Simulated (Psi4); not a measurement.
I2Pb (SMILES [I][Pb][I]), singlet, at a GFN2-xTB geometry (such geometries of metal compounds can be far from the true shape) (core potentials on I, Pb). Base run: B3LYP/def2-TZVPD run with Psi4.

The Psi4 input:
```
memory 2 GB

molecule {
0 1
  Pb   -0.00852880   -0.00721361    0.96279553
  I     1.06067820   -1.86389256   -0.74947342
  I    -1.04748270    1.87505324   -0.74013476
}

set basis def2-tzvpd

energy('b3lyp')
print_variables()
```

The base run was repeated with changes; each row names its change, and settings that it needs were set with it.

| change | ΔE vs base (mEh) | basis functions | orbitals kept | dipole (D) | SCF cycles |
|---|---|---|---|---|---|
| base | 0.000 | 174 | 174 | 3.16 | 11 |
| s_tolerance = 1e-6 (with s_orthogonalization canonical) | 0.000 | 174 | 174 | 3.16 | 11 |
| s_tolerance = 1e-4 (with s_orthogonalization canonical) | 0.000 | 174 | 174 | 3.16 | 11 |
| puream = off | -2.494 | 204 | 204 | 3.16 | 10 |
| s_orthogonalization = symmetric | 0.000 | 174 | 174 | 3.16 | 11 |
| s_tolerance = 1e-2 (with s_orthogonalization canonical) | 694.6 | 174 | 167 | 3.17 | 11 |
| s_tolerance = 1e-3 (with s_orthogonalization canonical) | 0.000 | 174 | 174 | 3.16 | 11 |
| s_orthogonalization = partialcholesky | 0.000 | 174 | 174 | 3.16 | 11 |
| s_tolerance = 1e-5 (with s_orthogonalization canonical) | 0.000 | 174 | 174 | 3.16 | 11 |
